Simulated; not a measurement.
Reactions of `O=C[Si](F)(F)[SiH3]`.

Isolated molecules relaxed with PBE0-D4/def2-TZVP; ΔE leaves out vibrations. CCSD(T)/CBS adds triple-zeta CCSD(T) − MP2 to the extrapolated MP2 energy (def2 sets, frozen cores). This one scheme is used for every species, atoms too. No spin–orbit coupling; open shells (•) take unrestricted orbitals. Spin–orbit coupling would lower the free atoms: a little for C, F, O, Si. For Ge, Se outer-core shells are correlated without core-valence functions, so the limit isn't a true one: a few kJ/mol of doubt a bond, and 10 to 20 or more in all where bonds break to atoms. Scalar relativity is left out up to krypton. Each species was taken in one conformer, which may not be the lowest.

| reaction | CCSD/CBS(def2) (kJ/mol) | CCSD(T)/CBS(def2) (kJ/mol) |
| --- | --- | --- |
| `O=C[Si](F)(F)[SiH3]` → `O=C([SiH3])[SiH](F)F` | 14 | 13 |
| `O=C[Si](F)(F)[SiH3]` + CH₄ → `C[Si](F)(F)[SiH3]` + `C=O` | -26 | -25 |
| `O=C[Si](F)(F)[SiH3]` + HCl → `F[Si](F)([SiH3])Cl` + `C=O` | -128 | -127 |
| `O=C[Si](F)(F)[SiH3]` + H₂ → `F[SiH](F)[SiH3]` + `C=O` | -41 | -35 |
| `O=C[Si](F)(F)[SiH3]` + H₂ → `O=C[SiH](F)[SiH3]` + H–F | 125 | 126 |
| `O=C[Si](F)(F)[SiH3]` → C• + 2 F• + 4 H• + O• + 2 Si• | 3745 | 3809 |
| `O=C[Si](F)(F)[SiH3]` + H–F → `F[Si](F)(F)[SiH3]` + `C=O` | -180 | -177 |
| `O=C[Si](F)(F)[SiH3]` → `FC1(F)O[SiH2][SiH2]1` | 269 | 265 |
| `O=C[Si](F)(F)[SiH3]` + `[GeH3][SeH]` → `O=C[Se][GeH3]` + `F[SiH](F)[SiH3]` | -22 | -27 |
| `O=C[Si](F)(F)[SiH3]` + CH₄ → `C[Si](F)(F)C=O` + SiH₄ | -20 | -19 |

Largest T1 diagnostic: 0.015, for `C=O`.

Wall times of runs on species here (2 to 11 atoms): PBE0-D4/def2-TZVP vibrational analysis (11 runs), 0.15 s to 2.3 min each; PBE0-D4/def2-TZVP relaxation (17 runs), 0.15 to 93 s each. They ran on 2 to 4 threads of various Arm Neoverse and Intel Xeon processors (where recorded). Some hosts were shared, so the times are rough. The program was a development build.
